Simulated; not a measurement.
Species: Lv-. Configuration: [Rn] 5f14 6d10 7s2 7p5. Calculated with a radial shooting solver on a logarithmic mesh with Libxc functionals: scalar-relativistic Kohn-Sham, PBE, spin-unpolarised, spherical densities, finite nucleus; Fermi nuclear charge, rms radius 6.12 fm (estimated from 0.836 A^(1/3) + 0.57 fm); hard spherical wall at 2.5 bohr.

Normalised radial functions P(r) = r R(r), r in bohr:

r              5f       6p
0.001128   0.0000   0.0090
0.001302   0.0000   0.0111
0.001492   0.0000   0.0135
0.001709   0.0000   0.0165
0.001958   0.0000   0.0202
0.002244   0.0000   0.0246
0.00257    0.0000   0.0298
0.002968   0.0000   0.0366
0.003401   0.0000   0.0443
0.003896   0.0000   0.0534
0.004464   0.0000   0.0641
0.005114   0.0001   0.0767
0.005906   0.0001   0.0921
0.006767   0.0002   0.1088
0.007753   0.0003   0.1275
0.008882   0.0005   0.1480
0.01018    0.0008   0.1699
0.01175    0.0013   0.1935
0.01346    0.0021   0.2151
0.01543    0.0034   0.2341
0.01767    0.0054   0.2481
0.02025    0.0085   0.2540
0.02338    0.0136   0.2477
0.02679    0.0210   0.2261
0.03069    0.0320   0.1860
0.03516    0.0481   0.1257
0.04029    0.0713   0.0456
0.04616    0.1039  -0.0501
0.05331    0.1516  -0.1583
0.06107    0.2117  -0.2522
0.06997    0.2880  -0.3193
0.08016    0.3807  -0.3398
0.09184    0.4867  -0.2975
0.1061     0.6051  -0.1776
0.1215     0.7093  -0.0053
0.1392     0.7872   0.1924
0.1595     0.8161   0.3659
0.1827     0.7726   0.4590
0.211      0.6270   0.4201
0.2418     0.3886   0.2402
0.277      0.0632  -0.0444
0.3174    -0.3180  -0.3547
0.3636    -0.7070  -0.5883
0.4199    -1.0647  -0.6507
0.4811    -1.2976  -0.4905
0.5512    -1.3971  -0.1452
0.6315    -1.3616   0.2969
0.7235    -1.2159   0.7212
0.8289    -1.0013   1.0289
0.9572    -0.7486   1.1683
1.097     -0.5250   1.1264
1.256     -0.3408   0.9629
1.439     -0.2049   0.7415
1.649     -0.1138   0.5159
1.905     -0.0548   0.3062
2.182     -0.0220   0.1427
2.5       0.0000   0.0000

5f: eigenvalue -65.816 eV, 1 radial node at r = 0.284 bohr, <r> = 0.647 bohr, 90 % of the charge inside 0.969 bohr. 6p: eigenvalue -40.434 eV, 4 radial nodes at r = 0.0431, 0.122, 0.272, 0.577 bohr, <r> = 1.07 bohr, 90 % of the charge inside 1.53 bohr.

Time and hardware: the run behind this took 0.18 s on one thread (processor not recorded).
